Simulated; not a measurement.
Results of a calculation; reference values are marked as such.
Kinetic energies: the exact non-interacting value of the Kohn-Sham orbitals and orbital-free approximations, as 100 (|E| - |E exact|)/|E exact|, negative where the magnitude is too small. Species: Cd [Kr] 4d10 5s2; Mn+ [Ar] 3d5 4s1; Re2+ [Xe] 4f14 5d5; Ga2+ [Ar] 3d10 4s1; Ac2+ [Rn] 7s1. Level of theory: non-relativistic Kohn-Sham, PBE, spin-polarised, spherical densities, point nucleus (a radial shooting solver on a logarithmic mesh with Libxc functionals). Every spin shell is full or empty, so the densities are truly spherical. Functionals are evaluated on that one density, not self-consistently.

| functional | Cd | Mn+ | Re2+ | Ga2+ | Ac2+ |
|---|---|---|---|---|---|
| exact (hartree) | 5464.79 | 1149.59 | 15783.4 | 1922.35 | 23720.5 |
| Thomas-Fermi | -5.35 | -6.61 | -4.75 | -6.26 | -4.45 |
| von Weizsacker | -57.89 | -47.25 | -63.79 | -51.16 | -65.85 |
| TF + vW | +36.76 | +46.13 | +31.46 | +42.57 | +29.71 |
| TF + vW/9 | -0.67 | -0.75 | -0.72 | -0.84 | -0.65 |
| TF + vW/5 | +3.07 | +3.94 | +2.49 | +3.51 | +2.39 |
| LC94 | +0.08 | 0.00 | -0.01 | -0.08 | +0.04 |
| APBEK | +0.13 | +0.10 | +0.02 | +0.01 | +0.06 |
| revAPBEK | +0.32 | +0.37 | +0.16 | +0.25 | +0.19 |
| Perdew 92 | -0.66 | -0.74 | -0.72 | -0.82 | -0.64 |
| Thakkar | -0.55 | -0.38 | -0.79 | -0.53 | -0.79 |
| Pearson | -0.92 | -1.32 | -0.89 | -1.25 | -0.79 |
| LKT | +19.49 | +25.48 | +16.29 | +23.09 | +15.30 |
| PG1 | +15.33 | +20.32 | +12.70 | +18.29 | +11.91 |
| DePristo-Kress | -0.08 | -0.07 | -0.23 | -0.17 | -0.19 |
| Ernzerhof | -0.39 | -0.30 | -0.51 | -0.45 | -0.45 |

Cost: 5 timed runs behind this took 0.23 to 0.45 s of wall time each (median 0.32 s), on one thread (processor not recorded).
